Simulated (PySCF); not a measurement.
## CH6GeO

The system: CH6GeO, a small molecule; neutral, singlet. The structure, one conformer, was relaxed in the gas phase by PBE0-D3(BJ)/def2-SVP. No frequency run checks that it is a minimum.

SMILES: C[O][GeH3]

```csv
atom,x (Å),y (Å),z (Å)
Ge1,1.347,0.048,0.289
O2,-0.298,-0.572,0.583
C3,-1.352,-0.120,-0.217
H4,1.344,1.583,0.458
H5,2.221,-0.641,1.341
H6,1.777,-0.321,-1.147
H7,-2.280,-0.609,0.118
H8,-1.506,0.975,-0.144
H9,-1.212,-0.368,-1.289
```

Shieldings: GIAO PBE0/pcSseg-2. Shifts are against computed references at the same level: C TMS (σ 184.1 ppm), H TMS (σ 31.24 ppm). Core levels by delta-SCF with SCAN, pcX-2 on the ionised atom and pcseg-1 elsewhere, spin-free X2C; from the vacuum level, for chosen atoms.

Give the shieldings and core levels atom by atom.


```csv
atoms,bonded to,σ (ppm),δ (ppm),core level (eV)
Ge1,1 O + 3 H,1404.9,-,-
O2,1 C + 1 Ge,343.0,-,1s 537.65
C3,1 O + 3 H,125.4,58.7,1s 292.22
H4 H5 H6,1 Ge,26.31,4.93,-
H7 H8 H9,1 C,27.68,3.57,-
```

Values are those of this one static structure, with the three H of a rotating XH3 group averaged; atoms that internal rotation interchanges would show their mean in an NMR spectrum.

By CAM-B3LYP/def2-SVPD (TDDFT singlets, Tamm-Dancoff triplets, ionisation by delta-SCF), where does absorption start, and what does vertical ionisation take?

The first singlet with intensity lies at 7.36 eV (f 0.052); what lies below it is dark. The lowest singlet lies at 6.63 eV (f 0.000), the strongest of the first 6 at 7.36 eV (f 0.052), the lowest triplet at 6.25 eV; vertical ionisation takes 10.17 eV.

Shieldings and excitations lack spin-orbit coupling, which matters at and next to atoms heavier than Zn.

The 3 runs behind this took 110 s in all, one thread each of Arm Neoverse N1 on a shared host, launched as `OMP_NUM_THREADS=1 python cluster_run.py task.json out`.
